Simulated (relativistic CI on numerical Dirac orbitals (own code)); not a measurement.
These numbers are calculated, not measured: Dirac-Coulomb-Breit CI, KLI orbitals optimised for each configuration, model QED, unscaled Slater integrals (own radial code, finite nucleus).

Configuration list (outside the closed core [Ne]): 3s, 3p, 3d, 4s, 4p, 4d, 4f, 5s, 5p, 5d, 5f, 5g, 6s, 6p, 6d, 7s, 7p. Levels of other configurations are missing.

At this charge energies of transitions that change n are usually good to better than 1 %, and those within a shell (Δn = 0) to a few per cent.

Outline of the computed level scheme of Mt XCIX. Lowest level of each configuration: 3s ²S1/2 at 0.0 eV; 3p ²P°1/2 at 297.2 eV; 3d ²D3/2 at 3239.3 eV; 4s ²S1/2 at 8821.7 eV; 4p ²P°1/2 at 8941.0 eV; 4d ²D3/2 at 10130.6 eV; 4f ²F°5/2 at 10397.0 eV; 5s ²S1/2 at 12669.7 eV; 5p ²P°1/2 at 12728.3 eV.

Some strong electric-dipole decays among the lowest 15 levels: 4f ²F°5/2 → 3d ²D3/2 (1.3e+15 s⁻¹); 4f ²F°7/2 → 3d ²D5/2 (1.3e+15 s⁻¹); 4d ²D5/2 → 3p ²P°3/2 (6.5e+14 s⁻¹); 4p ²P°1/2 → 3s ²S1/2 (4.8e+14 s⁻¹); 4s ²S1/2 → 3p ²P°3/2 (4.3e+14 s⁻¹); 4d ²D3/2 → 3p ²P°1/2 (3.7e+14 s⁻¹); 5p ²P°1/2 → 3s ²S1/2 (2.5e+14 s⁻¹); 5s ²S1/2 → 3p ²P°3/2 (1.8e+14 s⁻¹).

Cost: the run behind this took 0.66 s on one thread (processor not recorded).
